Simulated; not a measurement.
Values are calculated unless marked as measured or tabulated.
Isoelectronic series with 42 electrons, each ion in its NIST ground configuration. Level of theory: Dirac Kohn-Sham, PBEsol, spin-unpolarised, spherical densities, finite nucleus; open shells fill j = l - 1/2 first; Fermi nuclear charge, rms radius of each element as measured or else 0.836 A^(1/3) + 0.57 fm (a radial shooting solver on a logarithmic mesh with Libxc functionals). Total energies (hartree) and mean radii <r> (bohr):

ion	configuration	E (hartree)	4d5/2	4d3/2	4p3/2	4p1/2
Pu52+	[Kr] 4d6	-27703.7027	0.3045	0.2971	0.3099	0.2825
Bk55+	[Kr] 4d6	-29922.4650	0.2913	0.2837	0.2967	0.2684
Fm58+	[Kr] 4d6	-32263.6191	0.2791	0.2714	0.2845	0.2552
Lr61+	[Kr] 4d6	-34736.5164	0.2680	0.2601	0.2731	0.2429
Sg64+	[Kr] 4d6	-37351.6522	0.2576	0.2496	0.2626	0.2312
Mt67+	[Kr] 4d6	-40119.6031	0.2480	0.2398	0.2528	0.2202

Run times: 6 timed runs behind this took 0.15 to 0.16 s of wall time each (median 0.15 s), on one thread (processor not recorded).
